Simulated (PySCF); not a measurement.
Computed with r2SCAN-D4/def2-TZVP (PySCF). All species are isolated molecules in the gas phase. 

Reference species (SMILES): `C[Si](F)(F)F` (neutral, multiplicity 1).

| Quantity | Value |
|---|---|
| dipole moment | 2.35 D |

Changed species: `F[Si](F)(F)S` (whole molecule; the reference has whole molecule).

**Question.** What does the change do to the dipole moment?

**Answer.** the dipole moment drops by 0.82 D, to 1.53 D.
